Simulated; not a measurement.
Harmonic frequencies (cm⁻¹) at PBE0-D4/def2-TZVP from the program: 79, 121, 166, 226, 232, 243, 254, 352, 362, 437, 535, 633, 655, 739, 896, 903, 949, 1574, 2257, 3611, 3712.

Each molecule was computed in one conformer, which needn't be the lowest.

(1) Which molecule is it?
A. `N[Si@@H]1S[Si@]1(F)Cl`
B. `[F][Ge]1([F])[CH2][O]1`
C. `O=C[NH][GeH3]`
D. `F[C]1=C[CH2][AlH]1`

Answers

(1) A.

Wall times of runs on species here: PBE0-D4/def2-TZVP vibrational analysis (4 runs), 98 s to 3.2 min each. They ran on 2 to 4 threads of Arm Neoverse V1 or Intel Xeon 6975P-C (where recorded). Some shared hosts; development build.
